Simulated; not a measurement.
`[BH2][GeH2][Br]` + `C[NH][ZnH]` → `B[N](C)[ZnH]` + `[GeH3][Br]`  (cleavage of the B–Ge bond)

Program: an electronic-structure code. Geometries: PBE0-D4/def2-TZVP. ΔE: electronic, gas phase. CCSD(T)/CBS adds triple-zeta CCSD(T) − MP2 to the extrapolated MP2 energy (def2 sets, frozen cores). DFT in def2-TZVPP. B3LYP here is the variant with VWN-RPA as its local correlation; programs differ in this. For Br, Ge outer-core shells are correlated without core-valence functions, which leaves a few kJ/mol of doubt a bond. Scalar relativity is left out up to krypton.

| level | ΔE (kcal/mol) | difference from CCSD(T)/CBS |
| --- | --- | --- |
| PBE-D4 | -41.1 | -0.5 |
| r2SCAN-D4 | -41.9 | -1.3 |
| PBE0-D4 | -41.0 | -0.4 |
| B2PLYP | -41.8 | -1.2 |
| PBE | -40.8 | -0.2 |
| r2SCAN | -41.8 | -1.2 |
| PBE0 | -40.8 | -0.2 |
| B3LYP | -41.0 | -0.4 |
| HF/def2-TZVPP | -39.7 | 0.9 |
| MP2/def2-TZVPP | -42.8 | -2.2 |
| SCS-MP2/def2-TZVPP | -42.1 | -1.5 |
| CCSD/def2-TZVPP | -41.1 | -0.5 |
| CCSD(T)/def2-TZVPP | -42.0 | -1.4 |
| HF/def2-QZVPP | -40.0 | 0.6 |
| HF/CBS(def2) | -40.0 | 0.6 |
| MP2/CBS(def2) | -41.4 | -0.8 |
| CCSD(T)/CBS | -40.6 | 0 |

Largest T1 diagnostic among the species: 0.016.

In def2-TZVPP, CCSD(T) changes the Hartree–Fock value by −2.3 kcal/mol (the triples alone add −0.9 kcal/mol) and MP2 changes it by −3.0 kcal/mol.

CCSD(T)/CBS has its own doubt, a few kJ/mol and more with outer-core shells, so smaller differences from it don't rank the levels.

Wall-clock times of runs on species here (5 to 10 atoms): PBE-D4/def2-TZVPP single point (4 runs), 0.75 to 3.1 s each; r2SCAN-D4/def2-TZVPP single point (4 runs), 1.6 to 6 s each; PBE0-D4/def2-TZVP relaxation (4 runs), 4.6 to 25 s each; PBE0-D4/def2-TZVP vibrational analysis (3 runs), 21 s to 2.1 min each. They ran on 2 to 4 threads of various AMD EPYC, Arm Neoverse and Intel Xeon processors. The hosts were shared, so the times are rough. The program was a development build.
